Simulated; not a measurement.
Species: I II. Configuration: [Kr] 4d10 5s2 5p4 (the NIST ground configuration). Method: Dirac Kohn-Sham, PBE, spin-unpolarised, spherical densities, finite nucleus; open shells are shared between the two j in proportion to 2j + 1; Fermi nuclear charge, rms radius 4.75 fm; computed with a radial shooting solver on a logarithmic mesh with Libxc functionals.

Unscreened Slater integrals over Kohn-Sham orbitals (cm^-1). Large and small components are both included. Empty in this configuration: 6s1/2.

\begin{tabular}{lr}
integral & value \\ \hline
F0(5p3/2,5p3/2) & 84089 \\
F2(5p3/2,5p3/2) & 45090 \\
F0(5p3/2,5p1/2) & 85795 \\
G2(5p3/2,5p1/2) & 45805 \\
F0(5p3/2,5s1/2) & 91808 \\
G1(5p3/2,5s1/2) & 59599 \\
F0(5p3/2,4d5/2) & 106010 \\
F2(5p3/2,4d5/2) & 28175 \\
G1(5p3/2,4d5/2) & 8553.1 \\
G3(5p3/2,4d5/2) & 7930.5 \\
F0(5p3/2,6s1/2) & 47765 \\
G1(5p3/2,6s1/2) & 4791.9 \\
F0(5p1/2,5p1/2) & 87639 \\
F0(5p1/2,5s1/2) & 94183 \\
G1(5p1/2,5s1/2) & 63124 \\
F0(5p1/2,4d5/2) & 110020 \\
G3(5p1/2,4d5/2) & 9043.1 \\
F0(5p1/2,6s1/2) & 48022 \\
G1(5p1/2,6s1/2) & 4237.6 \\
F0(5s1/2,5s1/2) & 102800 \\
F0(5s1/2,4d5/2) & 126010 \\
G2(5s1/2,4d5/2) & 15456 \\
F0(5s1/2,6s1/2) & 48920 \\
G0(5s1/2,6s1/2) & 2354.2 \\
F0(4d5/2,4d5/2) & 214250 \\
F2(4d5/2,4d5/2) & 108390 \\
F4(4d5/2,4d5/2) & 71903 \\
F0(4d5/2,6s1/2) & 51586 \\
G2(4d5/2,6s1/2) & 1608.5 \\
F0(6s1/2,6s1/2) & 38885 \\
\end{tabular}

Cost: the calculation behind this took 0.13 s of wall time on one thread (processor not recorded).
